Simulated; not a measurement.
PBE against CCSD(T) for [ZrH3]+, multiplicity 1. Each level is taken at its own relaxed geometries (where no basis is named, def2-TZVP with def2 ECPs; no orbitals frozen; DFT functionals carry a dispersion term only where D3 is named).

The structure compared is the lowest at CCSD(T) among those that both levels reach and that pass the checks made (modes over 15 cm⁻¹, clear bonding, no singlet with degenerate open orbitals and, where defined, T1 under 0.022 for singlets or 0.03 for open shells and <S²> within 0.1 of the pure value). Its geometry at CCSD(T):

```xyz
4

Zr     0.0000     0.0000    -0.4462
H      1.6098     0.0000     0.3465
H     -0.8049     1.3942     0.3465
H     -0.8049    -1.3942     0.3465
```
Charge +1, spin multiplicity 1.

| quantity | HF | PBE | r2SCAN0 | MP2 | CCSD(T) | PBE − CCSD(T) |
|---|---|---|---|---|---|---|
| D3h saddle (trigonal planar; mode on H atoms) above the C3v minimum (kcal/mol) | 4.3 | 6.6 | 5.2 | 6.8 | 7.3 | -0.7 |
| mean Zr–H bond (Å) | 1.794 | 1.799 | 1.784 | 1.783 | 1.794 | +0.005 |
| highest mode (cm⁻¹) | 1937 | 1809 | 1892 | 1925 | 1862 | -54 |
| harmonic zero-point energy (kcal/mol) | 10.52 | 9.63 | 10.16 | 10.17 | 9.86 | -0.23 |

Energy differences are electronic, without zero-point terms. The ab initio and DFT runs are restricted. Only some starts were tried; other isomers or loose complexes may lie lower. Modes are matched by rank, not by symmetry. 

CCSD(T) is a level with limits of its own, so these are differences from it and not errors. Differences are taken before rounding.
Like structures have the same bonds, angles within 12° and torsions within 30°; open shells and d-metal species must also agree within 0.045 Å and 12 % in the top mode, and such a diatomic may not be both longer by over 0.015 Å and stiffer by over 3 % at one level, to screen out the grossest mismatches of electronic state.
CCSD(T): Frozen orbitals beyond the core potentials: 0.
Bonds are judged by distance (1.2 times the sum of covalent radii, 1.32 for bridging hydrogen, 1.5 where pieces are held stiffly; atoms across a flat four-ring of two O, N, S or halogen bridges, and doubly bridged s-block atoms, are not joined).
